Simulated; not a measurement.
Program: an electronic-structure code.

Input file:

```yaml
crystal:
  periodic: [false, false, false]
  atoms:
    - { symbol: O, position_ang: [2.346456, -2.586085, -0.64892] }
    - { symbol: C, position_ang: [1.799328, -1.591644, -0.464745] }
    - { symbol: C, position_ang: [1.232799, -0.465446, -0.265539] }
    - { symbol: C, position_ang: [0.517262, 0.613953, -0.043895] }
    - { symbol: Si, position_ang: [-1.351931, 0.592585, 0.298079] }
    - { symbol: H, position_ang: [1.025878, 1.579993, -0.052883] }
    - { symbol: H, position_ang: [-2.035873, 1.417635, -0.725308] }
    - { symbol: H, position_ang: [-1.844278, -0.798474, 0.255535] }
    - { symbol: H, position_ang: [-1.601241, 1.191082, 1.630575] }
basis:
  gaussian: { orbitals: def2-SVP }
hamiltonian:
  xc: hf
neb:
  order_check: false
  images: 7
  f_tol: 0.03
  max_iterations: 8
  initial_path: linear
  final_atoms:
    - { symbol: O, position_ang: [2.40627482, -1.93404065, -0.21185943] }
    - { symbol: C, position_ang: [1.51700372, -1.2236209, -0.13121483] }
    - { symbol: C, position_ang: [0.49401623, -0.44162225, -0.02294692] }
    - { symbol: C, position_ang: [0.06937097, 0.97148708, -0.45032682] }
    - { symbol: Si, position_ang: [-1.17320972, -0.01334329, 0.51697457] }
    - { symbol: H, position_ang: [-0.06711895, 1.12092689, -1.51880972] }
    - { symbol: H, position_ang: [0.60447344, 1.78991375, 0.0256761] }
    - { symbol: H, position_ang: [-2.3358352, -0.61117975, -0.15741097] }
```

Run as:

```bash
$ dft run input.yaml --threads 1 --pin off --max-ram 2048MiB --backend cpu --events-out ev --progress --plain --runs-dir out
```

Q: What happens when this is run?

A: The program refused the input.

```
Error: invalid value for `neb.final_atoms`: lists 8 atoms but crystal.atoms has 9 — the final endpoint must contain the same atoms in the same order
```

The run behind this (9 atoms in its input) lasted 0.02 s of wall time on one thread of Arm Neoverse V2. The host was shared with other jobs. The program was a development build.
